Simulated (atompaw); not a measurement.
## Plane-wave convergence, PAW (atompaw) potential for chromium (Cr)

| Property | Result |
| --- | --- |
| Element | chromium |
| Generator | atompaw 4.2.0.5 |
| Type | PAW |
| Functional | PBE |
| Relativity | scalar-relativistic |
| Frozen core | [Ne] |
| Valence charge | 14 |
| Reference configuration | 3s2 3p6 3d5 4s1 4p0 |
| Partial waves | 3s (bound): rc 1.40 bohr; 4s (bound): rc 1.90 bohr; 3p (bound): rc 1.15 bohr; 4p (bound, empty): rc 1.85 bohr; 3d (bound): rc 1.90 bohr; 3d channel at 4.7 Ry: rc 1.90 bohr |
| Local potential | troulliermartins scheme with l = 3 at 1 Ry, radius 1.35 bohr |
| Core correction | smooth core density matched at 1.15 bohr |
| Augmentation charge | sinc compensation charge, radius 1.50 bohr; PAW radius 1.90 bohr; waves and projectors: custom polynom gramschmidtortho |

The pseudo-atom Hamiltonian at the reference potential is diagonalised in spherical Bessel functions j_l(qr) that vanish at 20 bohr, with q² up to the cutoff. All-electron valence levels (Ry): 3s -5.4383, 4s -0.2945, 3p -3.3400, 4p -0.0727, 3d -0.2141.

Problem. How do the lowest levels (Ry) of each channel move with the cutoff, and are there ghosts?

Solution.

```csv
cutoff (Ry),s #1,s #2,p #1,p #2,p #3,d #1,f #1,f #2,Σ f·Δε (mRy)
8,-4.3708,-0.2760,-0.0746,0.0486,0.1691,0.0503,0.1052,0.2269,23068.0
15,-5.3358,-0.2943,-0.0791,0.0472,0.1665,-0.0147,0.1052,0.2269,20768.1
21,-5.4314,-0.2944,-2.4097,-0.0725,0.0490,-0.2058,0.1052,0.2269,5637.6
35,-5.4377,-0.2945,-3.3069,-0.0726,0.0490,-0.2130,0.1052,0.2269,205.3
50,-5.4382,-0.2945,-3.3385,-0.0726,0.0490,-0.2140,0.1052,0.2269,9.5
70,-5.4383,-0.2945,-3.3393,-0.0726,0.0490,-0.2141,0.1052,0.2269,4.7
90,-5.4383,-0.2945,-3.3398,-0.0726,0.0490,-0.2141,0.1052,0.2269,1.2
120,-5.4383,-0.2945,-3.3400,-0.0726,0.0490,-0.2141,0.1052,0.2269,0.2
400,-5.4383,-0.2945,-3.3400,-0.0726,0.0490,-0.2141,0.1052,0.2269,0.0
```

Result: no extra level below or beside the all-electron valence levels (s, p, d, f tested); 10 mRy is reached at 50 Ry and 1 mRy at 100 Ry.

The atompaw run behind this needed 3.8 s (wall time) on one thread (processor not recorded).
